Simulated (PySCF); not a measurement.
EPR parameters of C5H6NSi

Species: C₅H₆NSi (doublet state).
Cartesian coordinates in Å at the GFN2-xTB level; atoms count from 1:
```
atom  x, y, z in Å
N1     3.511   -0.521   -0.653
C2     2.527   -0.271   -0.122
Si3    0.919    0.157    0.737
C4    -0.055    1.464   -0.156
C5    -1.240    0.920   -0.641
C6    -1.466   -0.410   -0.403
C7    -0.415   -1.159    0.340
H8     1.233    0.325    2.159
H9     0.189    2.500   -0.312
H10   -1.956    1.521   -1.185
H11   -2.357   -0.918   -0.737
H12   -0.048   -1.986   -0.272
H13   -0.847   -1.620    1.230
```

The species is `N#C[Si@H]1[CH]C=CC1` [radical].

Computed, not measured: UKS B3LYP, pcH-1 on C H N Si, non-relativistic, mean-field spin-orbit, GIAO in PySCF 2.14.0. Isolated species at its GFN2-xTB geometry, gas phase. Couplings are sensitive to structure, and on GFN2-xTB geometries they can be far from those on DFT ones. Stability of the SCF solution: not tested. ⟨S²⟩ is 0.773 where a pure state has 0.75.

- g1, g2, g3: 2.00218, 2.00261, 2.00291
- g_iso: 2.00257
- Form of g: rhombic: the two nearest values differ by 41 % of g3 − g1
- ⟨S²⟩: 0.7726 (exact 0.7500)
- α and β electrons: 29, 28
- Total energy: -538.36480 Eh

Hyperfine couplings atom by atom, in 10⁻⁴ cm⁻¹; T1 to T3 are the principal values of the dipolar part; ρ(0) is the spin density at the nucleus (1 × 10⁻⁴ cm⁻¹ = 2.998 MHz):

```csv
atom,isotope,a_iso,of which spin–orbit,T1,T2,T3,Mulliken spin population,ρ(0) (bohr⁻³)
N1,14N,0.1,0.0,-0.1,0.0,0.2,0.00,0.0005
C2,13C,8.4,0.0,-0.4,-0.3,0.7,0.01,0.0224
Si3,29Si,9.7,0.0,-0.9,-0.3,1.2,0.00,-0.0328
C4,13C,17.3,0.0,-16.1,-15.6,31.7,0.65,0.0462
C5,13C,-14.4,0.0,-8.3,3.5,4.8,-0.24,-0.0384
C6,13C,17.8,0.0,-16.8,-16.2,33.0,0.63,0.0474
C7,13C,-6.1,0.0,-0.4,0.1,0.2,-0.05,-0.0162
H8,1H,10.5,0.0,-0.6,-0.5,1.2,0.02,0.0071
H9,1H,-13.1,0.0,-7.9,-0.1,8.1,-0.03,-0.0088
H10,1H,3.3,0.0,-1.6,-0.2,1.7,0.01,0.0022
H11,1H,-13.6,0.0,-8.1,-0.3,8.3,-0.03,-0.0091
H12,1H,17.0,0.0,-1.2,-0.7,1.9,0.02,0.0114
H13,1H,16.1,0.0,-1.3,-0.7,2.0,0.02,0.0108
```

Largest spin populations (Mulliken): C4 (+0.65), C6 (+0.63) and C5 (-0.24). The angles at C4 add up to 360.0°, so it is planar.

Axes: g3 points within 1° of the C4–H9 bond.

Under fast tumbling the dipolar parts average out, and these isotropic splittings remain: 1 × 1H (H12, I = 1/2, 2 lines) with 1.82 mT, 1 × 1H (H13, I = 1/2, 2 lines) with 1.72 mT, 1 × 1H (H11, I = 1/2, 2 lines) with 1.45 mT, 1 × 1H (H9, I = 1/2, 2 lines) with 1.40 mT, 1 × 1H (H8, I = 1/2, 2 lines) with 1.13 mT and 1 × 1H (H10, I = 1/2, 2 lines) with 0.36 mT.

The 13C coupling of C6 (53.2 MHz) shows only in satellite lines or after enrichment, since that isotope makes up about 1.07 % of natural carbon.

The 29Si coupling of Si3 (29.2 MHz) shows only in satellite lines or after enrichment, since that isotope makes up about 4.7 % of natural silicon.

The spin density at the nucleus, in bohr⁻³, is negative for C5 (-0.0384), Si3 (-0.0328) and C7 (-0.0162), for instance. A restricted open-shell determinant has no negative spin density anywhere; here it arises because α and β orbitals differ (spin polarisation).

The PySCF run behind this (13 atoms in its input) took 57 s (wall time) on one thread of Arm Neoverse V2, with a peak memory of 0.88 GiB. The host was shared, so the time is rough.
